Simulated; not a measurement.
Consider the substitution at a C–C bond: `CCB(O)Br` + `N#CC[SeH]` → `C[Se]CC#N` + `CB(O)Br`.

Program: an electronic-structure code. Geometries: PBE0-D4/def2-TZVP. ΔE: electronic, gas phase. CBS: MP2 limit from def2 TZ/QZ plus the TZ coupled-cluster correction, frozen cores. Functionals use def2-TZVPP. For Br, Se outer-core shells are correlated without core-valence functions, which leaves a few kJ/mol of doubt a bond. Scalar relativity is left out up to krypton. Each species was taken in one conformer, which may not be the lowest.

`CCB(O)Br`:

```xyz
11

C     0.808   -1.208   -0.121
C    -0.356   -0.312    0.290
B    -0.378    1.136   -0.311
O    -0.797    2.232    0.351
Br    0.162    1.452   -2.143
H     0.716   -2.203    0.320
H     0.849   -1.321   -1.205
H     1.764   -0.788    0.199
H    -0.417   -0.251    1.385
H    -1.300   -0.780   -0.026
H    -1.051    2.044    1.260
```

`N#CC[SeH]`:

```xyz
7

N    -0.197    2.344   -0.925
C    -0.110    1.345   -0.363
C    -0.001    0.084    0.332
Se    0.090   -1.373   -0.992
H    -0.874   -0.062    0.968
H     0.904    0.076    0.938
H     0.187   -2.412    0.042
```

`C[Se]CC#N`:

Cartesian coordinates in Å:
```
C 0.516 -0.952 -1.192
Se 1.013 0.858 -0.708
C 0.096 0.903 1.024
C -1.309 0.596 0.893
N -2.417 0.316 0.764
H 0.950 -1.670 -0.497
H -0.569 -1.044 -1.220
H 0.921 -1.121 -2.189
H 0.230 1.914 1.411
H 0.569 0.200 1.712
```

`CB(O)Br`:

Z-matrix (Å, degrees):
```
C
B 1 1.554
H 1 1.091 2 111.8
H 1 1.094 2 110.5 3 121.4
H 1 1.094 2 110.5 3 -121.5
O 2 1.344 1 122.1 3 -0.2
Br 2 1.955 1 119.9 3 179.8
H 6 0.962 2 113.9 1 -180.0
```

Q: Is it downhill or uphill in electronic energy at CCSD(T)/CBS, and by how much? (Estimate.)

A: the program gave: Downhill: ΔE = -30.3 kJ/mol.

Q: What do these levels give: r2SCAN-D4, HF/def2-TZVPP, CCSD/def2-TZVPP, HF/def2-QZVPP, SCS-MP2/def2-QZVPP, HF/CBS(def2)? (An estimate is asked.)

A: the program gave: r2SCAN-D4 -34.6, HF/def2-TZVPP -27.4, CCSD/def2-TZVPP -28.0, HF/def2-QZVPP -27.3, SCS-MP2/def2-QZVPP -32.0, HF/CBS(def2) -27.2 kJ/mol.

Largest T1 diagnostic among the species: 0.011.

Wall-clock times of runs on species here (7 to 11 atoms): PBE0-D4/def2-TZVPP single point (4 runs), 2.4 to 5 s each; r2SCAN-D4/def2-TZVPP single point (4 runs), 3.6 to 6.5 s each; MP2/def2-QZVPP single point (4 runs), 17 to 45 s each; PBE0-D4/def2-TZVP relaxation (4 runs), 20 to 50 s each; PBE0-D4/def2-TZVP vibrational analysis (3 runs), 93 s to 2.5 min each; CCSD(T)/def2-TZVPP single point (4 runs), 67 s to 4.2 min each. They ran on 2 to 4 threads of Arm Neoverse V1 or Arm Neoverse V2 (where recorded). Some hosts were shared with other jobs. The program was a development build.
